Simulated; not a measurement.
Results of a calculation; reference values are marked as such.
At4+, configuration [Hg] 6p1 (the NIST ground configuration).

Level of theory: Dirac Kohn-Sham, PBE, spin-unpolarised, spherical densities, point nucleus; open shells fill j = l - 1/2 first (a radial shooting solver on a logarithmic mesh with Libxc functionals).

Energy parts (hartree):
part                       energy
total                 -22924.2629
kinetic                27078.6799
electron-nucleus      -58220.5488
Hartree                 8632.0347
exchange-correlation    -414.4287

Orbitals (lengths in bohr, moments of r in powers of bohr; r(max) is where P^2 peaks):
orbital  occ.  eigenvalue (hartree)    r(max)      <r^2>
1s1/2       2             -3520.614  0.009289  0.0003248
2s1/2       2             -638.8850   0.05453   0.004850
2p1/2       2             -614.3223   0.03964   0.003395
2p3/2       4             -518.7446   0.04771   0.004571
3s1/2       2             -157.0170    0.1535    0.03139
3p1/2       2             -145.9217    0.1428    0.02843
3p3/2       4             -124.3743    0.1590    0.03470
3d3/2       4             -106.3716    0.1231    0.02633
3d5/2       6             -101.8424    0.1275    0.02801
4s1/2       2             -38.15442    0.3439     0.1489
4p1/2       2             -33.29077    0.3409     0.1503
4p3/2       4             -27.90945    0.3733     0.1802
4d3/2       4             -20.04399    0.3632     0.1847
4d5/2       6             -19.04082    0.3729     0.1947
4f5/2       6              -8.79233    0.3254     0.2043
4f7/2       8              -8.55359    0.3298     0.2100
5s1/2       2              -8.35950    0.7369     0.6966
5p1/2       2              -6.62294    0.7674     0.7827
5p3/2       4              -5.52489    0.8418     0.9499
5d3/2       4              -3.05215    0.9484      1.358
5d5/2       6              -2.90562    0.9759      1.445
6s1/2       2              -2.11016     1.662      3.668
6p1/2       1              -1.65887     1.848      4.653
6p3/2       0              -1.48851     2.033      5.571

The highest occupied level is 6p1/2 at -45.140 eV. The density falls to 0.001 e/bohr^3 at r = 3.41 bohr. Summed over all electrons, <r^2> = 39.55 bohr^2, which gives a Langevin (diamagnetic) susceptibility term of -31.3 x 10^-6 cm^3/mol.

Cost: the calculation behind this took 0.18 s of wall time on one thread (processor not recorded).
